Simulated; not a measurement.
Species: [V(OH)2] (charge 0, multiplicity 4).

Task: Give a relaxed geometry from r2SCAN-D4/def2-SVP run with an electronic-structure code.

Result: One answer among several that fit: the end point of this relaxation (other conformers can exist).
Cartesian coordinates (Å) in one orientation:
```xyz
5

V     -0.047    -0.223    -0.005
O      1.254    -0.460    -1.175
H      1.961    -0.593    -1.809
O     -1.348     0.009     1.166
H     -2.052     0.132     1.806
```
